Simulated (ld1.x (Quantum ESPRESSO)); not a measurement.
**PBE TM dataset for uranium (U), scalar-relativistic all-electron reference.**

The input file (ld1.x (Quantum ESPRESSO) 7.5):

```
&input
   title='U', zed=92., rel=1, dft='PBE', iswitch=3,
   config='[Rn] 5f3 6d0 7s0 7p0',
   nld=4, rlderiv=4.20, eminld=-7.0, emaxld=5.0, deld=0.02
 /
 &inputp
   pseudotype=2, tm=.true., lloc=0,
   nlcc=.true., rcore=0.75,
   file_pseudopw='U.UPF', file_wfcaegen='ae.wfc', file_wfcncgen='nc.wfc', file_beta='beta', file_chi='chi'
 /
4
6P  2  1   6.00   0.00  2.25  2.25  0.0
6D  3  2   0.00   0.00  3.85  3.85  0.0
5F  4  3   3.00   0.00  1.25  1.25  0.0
6S  1  0   2.00   0.00  2.45  2.45  0.0
 &test
   configts(1)='5f3 6s2 6p6 6d0 7s0 7p0'
 /
```

Command:

```bash
ld1.x < U.in > U.out
```

Output (shortened: banner, matrices, multipoles, cross overlaps and the repeated all-electron block are left out):

```
Program LD1 v.7.5
     --------------------------- All-electron run ----------------------------

     U
     scalar relativistic calculation

     atomic number is 92.00
     dft =PBE   lsd =0 sic =0 latt =0  beta=0.20 tr2=1.0E-14
     Exchange-correlation= PBE
                           (   1   4   3   4   0   0   0)
     mesh =1291 r(mesh) =  99.80432 a.u. xmin = -7.00 dx = 0.01250
     1 Ry =  13.60569312 eV, c = 137.03599908

     n l     nl                  e(Ry)          e(Ha)          e(eV)
     1 0     1S 1( 2.00)     -8535.6678     -4267.8339   -116133.6764
     2 0     2S 1( 2.00)     -1597.2969      -798.6485    -21732.3316
     2 1     2P 1( 6.00)     -1326.3082      -663.1541    -18045.3425
     3 0     3S 1( 2.00)      -404.5326      -202.2663     -5503.9461
     3 1     3P 1( 6.00)      -329.3498      -164.6749     -4481.0317
     4 0     4S 1( 2.00)      -104.3342       -52.1671     -1419.5395
     4 1     4P 1( 6.00)       -79.7899       -39.8949     -1085.5968
     3 2     3D 1(10.00)      -264.3759      -132.1879     -3597.0170
     5 0     5S 1( 2.00)       -24.4688       -12.2344      -332.9156
     5 1     5P 1( 6.00)       -16.8931        -8.4465      -229.8423
     4 2     4D 1(10.00)       -55.1653       -27.5826      -750.5618
     6 0     6S 1( 2.00)        -5.1800        -2.5900       -70.4777
     5 2     5D 1(10.00)        -8.9386        -4.4693      -121.6155
     4 3     4F 1(14.00)       -29.0642       -14.5321      -395.4391
     6 1     6P 1( 6.00)        -3.3449        -1.6725       -45.5099
     5 3     5F 1( 3.00)        -1.8902        -0.9451       -25.7169
     6 2     6D 1( 0.00)        -1.6358        -0.8179       -22.2556
     7 0     7S 1( 0.00)        -1.6050        -0.8025       -21.8365
     7 1     7P 1( 0.00)        -1.1715        -0.5858       -15.9391

     final scf error:  2.6E-15 reached in  28 iterations

     Etot =  -55955.418520 Ry,  -27977.709260 Ha, -761312.252957 eV

     Ekin =   65900.248676 Ry,   32950.124338 Ha,  896618.560215 eV
     Encl = -141585.589295 Ry,  -70792.794648 Ha,-1926370.078592 eV
     Eh   =   20672.444461 Ry,   10336.222230 Ha,  281262.935435 eV
     Exc  =    -942.522362 Ry,    -471.261181 Ha,  -12823.670014 eV

     normalization and overlap integrals

     s(1S/1S) =  1.000000  <r> =   0.0136  <r2> =    0.0003  r(max) =   0.0082
     s(2S/2S) =  1.000000  <r> =   0.0573  <r2> =    0.0039  r(max) =   0.0481
     s(2P/2P) =  1.000000  <r> =   0.0534  <r2> =    0.0035  r(max) =   0.0414
     s(3S/3S) =  1.000000  <r> =   0.1478  <r2> =    0.0250  r(max) =   0.1358
     s(3P/3P) =  1.000000  <r> =   0.1521  <r2> =    0.0269  r(max) =   0.1392
     s(4S/4S) =  1.000000  <r> =   0.3201  <r2> =    0.1155  r(max) =   0.3060
     s(4P/4P) =  1.000000  <r> =   0.3449  <r2> =    0.1350  r(max) =   0.3257
     s(3D/3D) =  1.000000  <r> =   0.1383  <r2> =    0.0224  r(max) =   0.1140
     s(5S/5S) =  1.000000  <r> =   0.6669  <r2> =    0.4969  r(max) =   0.6317
     s(5P/5P) =  1.000000  <r> =   0.7513  <r2> =    0.6332  r(max) =   0.7070
     s(4D/4D) =  1.000000  <r> =   0.3580  <r2> =    0.1474  r(max) =   0.3298
     s(6S/6S) =  1.000000  <r> =   1.4649  <r2> =    2.3927  r(max) =   1.3542
     s(5D/5D) =  1.000000  <r> =   0.8833  <r2> =    0.8860  r(max) =   0.8011
     s(4F/4F) =  1.000000  <r> =   0.3546  <r2> =    0.1472  r(max) =   0.2839
     s(6P/6P) =  1.000000  <r> =   1.7826  <r2> =    3.5567  r(max) =   1.6132
     s(5F/5F) =  1.000000  <r> =   1.4116  <r2> =    2.4158  r(max) =   1.0547
     s(6D/6D) =  1.000000  <r> =   2.5502  <r2> =    7.3500  r(max) =   2.2050
     s(7S/7S) =  1.000000  <r> =   3.2792  <r2> =   11.9113  r(max) =   3.0517
     s(7P/7P) =  1.000000  <r> =   4.0097  <r2> =   17.8312  r(max) =   3.7743

     ------------------------ End of All-electron run ------------------------

     --------------------- Generating NC pseudopotential ---------------------

      Generating local pot.: lloc=0, matching radius rcloc =   2.4500

      Computing core charge for nlcc:

       r > 0.75 : true rho core
       r < 0.75 : rho core = a sin(br)/r    a=  59.36  b=   3.06

      Integrated core pseudo-charge :  25.07

      Wfc   6P  rcut= 2.233  Using Troullier-Martins method

      Wfc   6D  rcut= 3.870  Using Troullier-Martins method

      Wfc   5F  rcut= 1.256  Using Troullier-Martins method

     ------------------- End of pseudopotential generation -------------------

     Computing logarithmic derivative in   4.19747
     Computing logarithmic derivative in   4.19747
     Computing the partial wave expansion
       no projector for channel:   0
     R is outside the sphere for l=    1 j= 0.00
     R is outside the sphere for l=    2 j= 0.00
     R is outside the sphere for l=    3 j= 0.00

     ---------------------- Testing the pseudopotential ----------------------

     U
     scalar relativistic calculation

     atomic number is 92.00   valence charge is 14.00
     dft =PBE   lsd =0 sic =0 latt =0  beta=0.20 tr2=1.0E-14
     mesh =1291 r(mesh) =  99.80432 xmin = -7.00 dx = 0.01250

     n l     nl             e AE (Ry)        e PS (Ry)    De AE-PS (Ry)
     4 3     5F   1( 3.00)       -1.89015       -1.89005       -0.00010
     1 0     6S   1( 2.00)       -5.18002       -5.18002       -0.00000
     2 1     6P   1( 6.00)       -3.34492       -3.34492        0.00001
     3 2     6D   1( 0.00)       -1.63576       -1.63576        0.00000
     2 0     7S   1( 0.00)       -1.60496       -1.89691        0.29195  !
     3 1     7P   1( 0.00)       -1.17150       -1.20662        0.03512  !

     eps = 5.5E-15  iter = 12

     Etot =  -55955.418520 Ry,  -27977.709260 Ha, -761312.252957 eV
     Etotps =  -168.386647 Ry,     -84.193324 Ha,   -2291.017046 eV

     Ekin =      47.553471 Ry,      23.776736 Ha,     646.997940 eV
     Encl =    -180.646439 Ry,     -90.323220 Ha,   -2457.820016 eV
     Ehrt =      67.064972 Ry,      33.532486 Ha,     912.465434 eV
     Ecxc =     -83.293532 Ry,     -41.646766 Ha,   -1133.266239 eV
     (Ecc =     -67.325552 Ry,     -33.662776 Ha,    -916.010795 eV)
     Epseu=     -19.065119 Ry,      -9.532560 Ha,    -259.394165 eV

     ---------------------- End of pseudopotential test ----------------------
```

Generation and configuration tests took about 8.7 s on one core of a shared server CPU.
